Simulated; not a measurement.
Reaction (cleavage of the Zn–In bond): `[OH][InH][ZnH]` + `OCF` → `FC[O][ZnH]` + `[OH][InH2]`

Program: an electronic-structure code. Geometries: PBE0-D4/def2-TZVP. ΔE: electronic, gas phase. CCSD(T)/CBS adds triple-zeta CCSD(T) − MP2 to the extrapolated MP2 energy (def2 sets, frozen cores). Functionals use def2-TZVPP. B3LYP here is the variant with VWN-RPA as its local correlation; programs differ in this. def2 core potentials past Kr. For In outer-core shells are correlated without core-valence functions, which leaves a few kJ/mol of doubt a bond. Scalar relativity is left out up to krypton. Each species was taken in one conformer, which may not be the lowest.

`[OH][InH][ZnH]`:

Cartesian coordinates in Å:
```
O 0.079 -1.699 0.794
In -0.451 0.209 0.463
Zn 0.792 1.140 -1.606
H -0.360 -2.086 1.555
H -1.604 0.738 1.649
H 1.545 1.698 -2.856
```

`OCF`:

Cartesian coordinates in Å:
```
O -0.844 0.653 0.181
C 0.181 -0.255 0.147
F 1.383 0.362 -0.140
H -1.025 0.962 -0.711
H 0.043 -1.027 -0.619
H 0.262 -0.694 1.142
```

`FC[O][ZnH]`:

```xyz
7

F     0.356    0.293    1.236
C     0.477    0.888   -0.056
O    -0.105    0.086   -0.961
Zn   -0.812   -1.416   -0.234
H    -0.016    1.864    0.034
H     1.557    1.004   -0.215
H    -1.455   -2.718    0.196
```

`[OH][InH2]`:

Z-matrix (Å, degrees):
```
In
O 1 1.991
H 1 1.715 2 114.8
H 1 1.705 2 111.5 3 -180.0
H 2 0.959 1 113.4 3 0.0
```

```tsv
level	ΔE (kJ/mol)	difference from CCSD(T)/CBS
PBE-D4	13.9	7.4
r2SCAN-D4	-0.8	-7.3
PBE0-D4	15.4	8.9
B3LYP-D4	10.5	4.0
ωB97X-V	-0.6	-7.1
ωB97M-V	5.2	-1.3
B2PLYP	6.0	-0.5
PBE	15.5	9.0
r2SCAN	-0.4	-6.9
PBE0	16.7	10.2
B3LYP	13.2	6.7
HF/def2-TZVPP	9.3	2.8
MP2/def2-TZVPP	1.6	-4.9
SCS-MP2/def2-TZVPP	0.4	-6.1
CCSD/def2-TZVPP	2.6	-3.9
CCSD(T)/def2-TZVPP	0.5	-6.0
HF/def2-QZVPP	5.9	-0.6
MP2/def2-QZVPP	3.9	-2.6
SCS-MP2/def2-QZVPP	2.5	-4.0
HF/CBS(def2)	5.4	-1.1
MP2/CBS(def2)	7.7	1.2
CCSD/CBS(def2)	8.6	2.1
CCSD(T)/CBS	6.5	0
```

Largest T1 diagnostic among the species: 0.017.

In def2-TZVPP, CCSD(T) changes the Hartree–Fock value by −8.8 kJ/mol (the triples alone add −2.1 kJ/mol) and MP2 by −7.7 kJ/mol.

Wall times of runs on species here (5 to 7 atoms): PBE-D4/def2-TZVPP single point (4 runs), 0.85 to 2 s each on 2 to 4 threads; B3LYP-D4/def2-TZVPP single point (4 runs), 1.1 to 3.3 s each on 2 to 4 threads; B97M-V/def2-TZVPP single point (3 runs), 2.7 to 6 s each on 2 to 4 threads; CCSD(T)/def2-QZVPP single point, 5 s on one NVIDIA H100 GPU, with 2 threads; CCSD(T)/def2-TZVPP single point (2 runs), 7.5 to 9 s each on 2 threads; PBE0-D4/def2-TZVP vibrational analysis (3 runs), 24 to 61 s each on 2 to 4 threads. They ran on AMD EPYC 7R13 or Arm Neoverse V1 (where recorded). Some hosts and some GPUs were shared with other jobs. The program was a development build.
